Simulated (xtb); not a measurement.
Here is a job for xtb.
```
$ xtb mol.xyz --gfn 2 --opt vtight --json

# file mol.xyz
4

O      1.38391404    -0.11758708    -0.29146834
S      0.21345653     0.01575006     0.48143130
F     -0.71512460     1.26733573    -0.15780973
F     -0.93998047    -1.04079817    -0.07390791
```

Q: What does this run give for the total energy at the end of the optimisation, dipole moment, HOMO-LUMO gap?

A: 
- total energy at the end of the optimisation: -16.8225 Eh
- dipole moment: 3.65 D
- HOMO-LUMO gap: 6.00 eV
